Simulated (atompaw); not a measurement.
# europium PAW (atompaw): all-electron and pseudo phase curves

* Element: Eu (Z = 63)
* Generator: atompaw 4.2.0.5
* Type: PAW
* Functional: LDA (PW92)
* Relativity: scalar-relativistic
* Frozen core: [Kr] 4d10
* Valence charge: 17
* Reference configuration: 4f7 5s2 5p6 5d0 6s0 6p0 (charge +2)
* Partial waves: 5s (bound); 6s (bound, empty); 5p (bound); 6p (bound, empty); 5d (bound, empty); 5d channel at -0.65 Ry; 4f (bound); 4f channel at 2.45 Ry
* Local potential: bessel scheme, radius 2.00 bohr
* Core correction: smooth core density matched at 2.34 bohr
* Augmentation charge: gaussian compensation charge, radius 2.75 bohr; PAW radius 3.00 bohr; waves and projectors: bloechl

The phase is arctan(r·u′/u) with u = r·R(r), unwrapped; energies in Ry, scanned from -6 to 5 Ry. A pole is an energy at which the radial function vanishes at the test radius. The pseudo phase is shifted by a multiple of π to meet the all-electron one at the reference energy, and phase errors are pseudo minus all-electron; the curves can meet again beyond the range given. Levels narrower than the energy grid can be missing from the lists of poles.

| channel | radius (bohr) | reference energy (Ry) | poles, all-electron | poles, pseudo | unbroken range about the reference energy with phases within 0.05 rad | phase error 1 Ry above the reference energy (rad) |
| --- | --- | --- | --- | --- | --- | --- |
| s | 3.01 | -1.03 | -4.25, 1.33 | -4.25, 1.22 | below 2.4 | -0.004 |
| p | 3.01 | -0.72 | -2.61, 2.58 | -2.61, 2.51 | below 4.5 | -0.003 |
| d | 3.01 | -1.01 | -0.36, 4.79 | -0.36, 0.52 | below 0.2 | -0.006 |
| f | 3.01 | -1.21 | -1.17, 2.30 | -1.17, 2.30 | below -0.2 | +0.053 |

Phases in the p channel:

```tsv
E (Ry)	all-electron	pseudo
-6.00	1.411	1.411
-5.76	1.406	1.406
-5.52	1.401	1.401
-5.28	1.395	1.395
-5.04	1.388	1.388
-4.80	1.380	1.380
-4.56	1.371	1.370
-4.32	1.359	1.359
-4.08	1.345	1.345
-3.84	1.327	1.327
-3.60	1.299	1.299
-3.36	1.252	1.252
-3.12	1.134	1.134
-2.88	0.046	0.046
-2.64	-1.544	-1.544
-2.40	-1.691	-1.691
-2.16	-1.753	-1.753
-1.92	-1.797	-1.797
-1.68	-1.838	-1.838
-1.44	-1.883	-1.883
-1.20	-1.940	-1.940
-0.96	-2.017	-2.017
-0.72	-2.134	-2.134
-0.48	-2.329	-2.329
-0.24	-2.690	-2.691
0.00	-3.286	-3.288
0.24	-3.849	-3.853
0.48	-4.175	-4.178
0.72	-4.352	-4.355
0.96	-4.459	-4.462
1.20	-4.529	-4.532
1.44	-4.580	-4.583
1.68	-4.618	-4.622
1.92	-4.649	-4.653
2.16	-4.675	-4.679
2.40	-4.697	-4.702
2.64	-4.717	-4.723
2.88	-4.735	-4.743
3.12	-4.753	-4.762
3.36	-4.770	-4.782
3.60	-4.788	-4.803
3.84	-4.807	-4.826
4.08	-4.828	-4.854
4.32	-4.852	-4.887
4.56	-4.880	-4.932
4.80	-4.916	-4.996
```

Timing: the atompaw run behind this took 8 s of wall time on one thread (processor not recorded).
